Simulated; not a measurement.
Reactions of C2H7InO, SMILES `C[CH2][InH][OH]`.

Calculated with an electronic-structure code (gas phase, PBE0-D4/def2-TZVP geometries, no zero-point term in ΔE). CBS: MP2 limit from def2 TZ/QZ plus the TZ coupled-cluster correction, frozen cores. This one scheme is used for every species. Elements past krypton have def2 core potentials. For Ga, Ge, In outer-core shells are correlated without core-valence functions, which leaves a few kJ/mol of doubt a bond. Scalar relativity is left out up to krypton. Each species was taken in one conformer, which may not be the lowest.

| reaction | CCSD(T)/CBS(def2) (kJ/mol) |
| --- | --- |
| `C[CH2][InH][OH]` + `[OH][GeH]([F])[F]` → `[OH][InH2]` + `CC[O][GeH]([F])[F]` | 64 |
| `C[CH2][InH][OH]` + `CCCS` → `CCCSCC` + `[OH][InH2]` | ? |
| `C[CH2][InH][OH]` + `N[SiH3]` → `[OH][InH][NH][SiH3]` + `CC` | -61 |
| `C[CH2][InH][OH]` + `[OH][GaH2]` → `CC[O][GaH2]` + `[OH][InH2]` | 67 |
| `C[CH2][InH][OH]` + `CNC` → `C[N](C)[InH][OH]` + `CC` | -44 |

Task: Fill in the missing values. (Best estimate.)

Result: Computed: `C[CH2][InH][OH]` + `CCCS` → `CCCSCC` + `[OH][InH2]`: +16.0 kJ/mol.

Largest T1 diagnostic: 0.017, for `[OH][InH2]`.

Wall-clock times of runs on species here: PBE0-D4/def2-TZVP vibrational analysis (11 runs), 15 s to 2.6 min each. They ran on 2 to 4 threads of various AMD EPYC, Arm Neoverse and Intel Xeon processors (where recorded), plus one NVIDIA H100 GPU for 2 of the runs. Some shared hosts and GPUs; development build.
